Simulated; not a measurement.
Species: U. Configuration: [Rn] 5f3 7s2 6f1 (not the ground configuration). All-electron calculation, scalar-relativistic Kohn-Sham, exchange-only LDA, spin-unpolarised, spherical densities, finite nucleus; Fermi nuclear charge, rms radius 5.8571 fm. Program: a radial shooting solver on a logarithmic mesh with Libxc functionals.

X-ray form factor f0, the Fourier transform of the density (f0(0) = 92):

| sin(theta)/lambda (1/angstrom) | f0 (electrons) |
|---|---|
| 0.05 | 89.497 |
| 0.1 | 85.903 |
| 0.15 | 81.502 |
| 0.2 | 77.030 |
| 0.25 | 72.701 |
| 0.3 | 68.616 |
| 0.4 | 61.394 |
| 0.5 | 55.364 |
| 0.6 | 50.214 |
| 0.8 | 41.808 |
| 1 | 35.381 |
| 1.25 | 29.183 |
| 1.5 | 24.270 |
| 2 | 17.608 |

Run time: the calculation behind this needed 0.27 s on one thread (processor not recorded).
